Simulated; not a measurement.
Input: A basis named .json is the Basis Set Exchange file of that set.

Input:
```yaml
crystal:
  periodic: [false, false, false]
  atoms:
    - {symbol: C, position_ang: [-1.70345816, -0.82158574, -0.42605077]}
    - {symbol: C, position_ang: [-0.57951860, 0.05057871, 0.16201849]}
    - {symbol: C, position_ang: [-0.52169045, 1.42769907, -0.49865260]}
    - {symbol: C, position_ang: [0.69230231, -0.73077476, -0.00652922]}
    - {symbol: O, position_ang: [1.86069893, 0.06915361, 0.67621405]}
    - {symbol: H, position_ang: [-2.65467468, -0.30859008, -0.29303817]}
    - {symbol: H, position_ang: [-1.77366522, -1.79206422, 0.06621758]}
    - {symbol: H, position_ang: [-1.55782401, -0.98073214, -1.49585457]}
    - {symbol: H, position_ang: [-0.77544493, 0.15857401, 1.23661376]}
    - {symbol: H, position_ang: [-0.35550657, 1.33457491, -1.57377631]}
    - {symbol: H, position_ang: [0.26553022, 2.06089505, -0.08740342]}
    - {symbol: H, position_ang: [-1.46813513, 1.94616339, -0.35210667]}
    - {symbol: H, position_ang: [0.69901426, -1.69909476, 0.48738837]}
    - {symbol: H, position_ang: [1.04608912, -0.78957378, -1.03264474]}
    - {symbol: H, position_ang: [2.72140072, -0.38873599, 0.66588578]}
    - {symbol: H, position_ang: [1.64181404, 0.34985113, 1.58429050]}
basis:
  gaussian:
    orbitals: def2-QZVPP.json
hamiltonian:
  xc: {name: PBE0}
total_charge: 1
```

Task: Predict the final energy.

Result: -233.80855 Eh (PBE0/def2-QZVPP). The basis has 615 functions.
